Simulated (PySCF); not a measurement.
Job file and geometry (Å, from GFN2-xTB) of an NMR shielding run on SMILES C[Se][SiH2][SiH2]CN(C)C, C4H15NSeSi2, GIAO PBE0/pcSseg-1 NMR shielding, non-relativistic, gas phase (PySCF); density fitting, a coarse starting grid and PySCF grid level 2 are the driver's defaults:

```
$ OMP_NUM_THREADS=1 python probes_run.py task.json out

{"job": {"kind": "nmr", "xc": "PBE0", "basis": "pcSseg-1"}, "charge": 0, "multiplicity": 1}
C      3.155129     1.561651     1.078342
Se     1.318412     0.943051     0.754533
Si     1.879296    -0.745115    -0.662201
Si    -0.025008    -1.945637    -1.187810
C     -1.407517    -1.318538    -0.024305
N     -1.272424     0.109626     0.220613
C     -1.664157     0.884644    -0.937850
C     -2.019221     0.531848     1.389609
H      3.583491     1.936096     0.152216
H      3.754986     0.741647     1.463434
H      3.110049     2.360992     1.812555
H      2.566831    -0.137897    -1.811983
H      2.921251    -1.526509     0.020183
H     -0.438911    -1.806715    -2.590670
H      0.114988    -3.389297    -0.968425
H     -2.414825    -1.565514    -0.396575
H     -1.295337    -1.829366     0.935000
H     -1.050715     0.605035    -1.793402
H     -1.498343     1.940669    -0.728255
H     -2.722747     0.734917    -1.199001
H     -3.103020     0.387857     1.270004
H     -1.679497    -0.033285     2.256146
H     -1.817464     1.586824     1.571740
```

Question: Write the output of this run.

Answer: 
```
coarse grid: 83080 points
cycle   1  E = -3195.6042390805  dE = -5.157e-01  |g| = 7.340e-01  |ddm| = 4.281e+00
cycle   2  E = -3195.6086201267  dE = -4.381e-03  |g| = 4.858e-01  |ddm| = 9.079e-01
cycle   3  E = -3195.6458493298  dE = -3.723e-02  |g| = 1.478e-01  |ddm| = 6.031e-01
cycle   4  E = -3195.6513556944  dE = -5.506e-03  |g| = 4.054e-02  |ddm| = 1.765e-01
cycle   5  E = -3195.6516170218  dE = -2.613e-04  |g| = 1.131e-02  |ddm| = 3.835e-02
cycle   6  E = -3195.6516433700  dE = -2.635e-05  |g| = 2.304e-03  |ddm| = 1.096e-02
cycle   7  E = -3195.6516444984  dE = -1.128e-06  |g| = 8.576e-04  |ddm| = 3.376e-03
final grid: 173336 points
cycle   8  E = -3195.6516283227  dE =  9.907e-08  |g| = 1.189e-03  |ddm| = 3.016e-03
cycle   9  E = -3195.6516278031  dE =  5.196e-07  |g| = 1.832e-03  |ddm| = 3.275e-03
cycle  10  E = -3195.6516287043  dE = -9.012e-07  |g| = 1.758e-04  |ddm| = 2.046e-03
cycle  11  E = -3195.6516287105  dE = -6.249e-09  |g| = 1.268e-05  |ddm| = 1.221e-04
cycle  12  E = -3195.6516287106  dE = -3.365e-11  |g| = 6.141e-06  |ddm| = 1.888e-05
converged SCF energy = -3195.6516287106

GIAO shielding tensors (ppm)
atom      isotropic    diamagn.    paramagn.     s11        s22        s33       span
  0 C      171.856     248.160     -76.304    155.197    166.952    193.419     38.222
  1 Se    2075.797    3004.235    -928.437   1781.982   1801.491   2643.918    861.936
  2 Si     407.436     881.109    -473.673    369.034    371.591    481.683    112.649
  3 Si     428.563     881.069    -452.507    392.464    415.616    477.608     85.144
  4 C      141.927     252.095    -110.168    113.020    121.706    191.056     78.035
  5 N      220.545     323.881    -103.336    200.583    224.879    236.172     35.589
  6 C      139.103     249.512    -110.410    109.930    127.905    179.473     69.543
  7 C      135.715     247.607    -111.892    108.508    114.966    183.672     75.164
  8 H       30.002      29.272       0.730     23.736     27.406     38.864     15.129
  9 H       30.110      29.300       0.810     23.869     27.631     38.829     14.960
 10 H       30.265      29.483       0.782     23.676     27.043     40.076     16.400
 11 H       27.038      29.705      -2.667     22.911     24.520     33.682     10.771
 12 H       27.107      29.896      -2.789     22.909     24.784     33.629     10.720
 13 H       27.626      29.881      -2.255     24.057     25.388     33.434      9.377
 14 H       27.806      29.356      -1.550     24.082     25.077     34.259     10.177
 15 H       29.731      31.282      -1.550     25.013     28.502     35.679     10.666
 16 H       29.521      33.257      -3.736     25.310     28.319     34.933      9.624
 17 H       29.499      33.107      -3.608     25.335     28.886     34.276      8.941
 18 H       29.352      32.544      -3.192     24.712     28.228     35.115     10.403
 19 H       30.234      31.060      -0.826     26.738     27.095     36.868     10.131
 20 H       29.982      29.955       0.027     26.598     26.811     36.537      9.939
 21 H       29.491      31.972      -2.481     25.111     27.631     35.730     10.619
 22 H       29.321      31.954      -2.633     24.495     27.839     35.628     11.133
```

Relativistic effects, spin–orbit coupling among them, are left out; they matter for Se and for the light atoms bonded to it.

Size and cost of the density-fitted run: 249 basis functions, 2.1 min wall time on 1 thread of an Arm Neoverse N1, shared host; peak memory 1.1 GiB.
